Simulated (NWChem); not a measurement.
```tsv
	SMILES	formula	geometry optimised at
A	S=[Si]	SiS, singlet	PBE0/def2-SVP
B	FC(Cl)(F)F	CClF3	PBE0/def2-SVP
C	FC(F)(F)C(F)(F)F	C2F6	PBE0/def2-SVP
D	C=CBr	C2H3Br	PBE0/def2-SVP
```

Q: Rank by dipole moment, lowest first, as NWChem gives it at B3LYP/def2-TZVPD. Flexible species stand in one conformer each, which need not be the lowest.

A: C (0.00 D), B (0.35 D), D (1.39 D), A (1.81 D)
